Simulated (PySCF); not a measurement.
What builds the second ionisation energy along the noble gases

All values are computed (PySCF 2.14, energy differences of UHF-based or UKS calculations, no spin-orbit coupling). Each column adds one step, in eV (sums use unrounded values): valence MP2, valence CCSD, valence triples, then the next inner shell at CCSD(T) (Ne 1s, Ar 2s 2p, Kr 3s 3p 3d, Xe 4s 4p 4d, Rn 5s 5p 5d). References (NIST) marked * lie between the lowest fine-structure levels; the others compare directly ((s) semi-empirical, (t) theoretical).

```json
{"element": "Ne [He] 2s2 2p5 → [He] 2s2 2p4 (aug-cc-pwCVDZ, non-relativistic)", "UHF": "39.302", "+ MP2": "1.243", "+ CCSD": "-0.066", "+ (T)": "0.024", "+ inner shell": "0.015", "sum": "40.517", "reference": "40.963 *"}
{"element": "Ar [Ne] 3s2 3p5 → [Ne] 3s2 3p4 (aug-cc-pwCVDZ, non-relativistic)", "UHF": "26.391", "+ MP2": "0.764", "+ CCSD": "-0.072", "+ (T)": "0.016", "+ inner shell": "0.004", "sum": "27.104", "reference": "27.630 *"}
{"element": "Kr [Ar] 3d10 4s2 4p5 → [Ar] 3d10 4s2 4p4 (aug-cc-pwCVDZ-PP with ECP10MDF, ECP)", "UHF": "23.242", "+ MP2": "0.637", "+ CCSD": "-0.039", "+ (T)": "0.014", "+ inner shell": "0.048", "sum": "23.901", "reference": "24.360 *"}
{"element": "Xe [Kr] 4d10 5s2 5p5 → [Kr] 4d10 5s2 5p4 (aug-cc-pwCVDZ-PP with ECP28MDF, ECP)", "UHF": "20.102", "+ MP2": "0.536", "+ CCSD": "-0.023", "+ (T)": "0.012", "+ inner shell": "0.057", "sum": "20.685", "reference": "20.975 (s) *"}
{"element": "Rn [Xe] 4f14 5d10 6s2 6p5 → [Xe] 4f14 5d10 6s2 6p4 (aug-cc-pwCVDZ-PP with ECP60MDF, ECP)", "UHF": "18.869", "+ MP2": "0.505", "+ CCSD": "0.004", "+ (T)": "0.012", "+ inner shell": "0.067", "sum": "19.458", "reference": "18.99 ± 0.06 (t) *"}
```

Double-zeta sets recover only part of the correlation energy.

What remains against the references is mostly basis incompleteness and, for starred values, spin-orbit coupling.

Task: What share of the correlation contribution for Rn comes from the inner shell?

Result: The four steps add to 0.588 eV, of which the inner shell gives 0.067 eV, or 11 %.
